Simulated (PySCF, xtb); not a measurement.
Zn(OMe)(NH2) (CH₅NOZn), SMILES [NH2][Zn][O]C. The values are those of a single conformer.

Harmonic wavenumbers (cm⁻¹) from GFN2-xTB run with xtb at its own minimum, in rising order: 55, 70, 96, 121, 211, 354, 477, 620, 670, 1083, 1143, 1146, 1417, 1478, 1487, 1512, 2891, 2902, 2921, 3419, 3456.

Problem. What does PySCF 2.14.0 with PBE0-D3(BJ)/def2-SVP give at its own minimum? (The exact figures need the calculation; the answer reports its results.)

Solution. 82, 94, 103, 160, 234, 429, 555, 720, 761, 1174, 1182, 1218, 1474, 1475, 1484, 1542, 2951, 3006, 3057, 3569, 3659. Paired by order, the mean absolute difference is 67 cm⁻¹ and the zero-point energies are 39.4 and 41.4 kcal/mol.
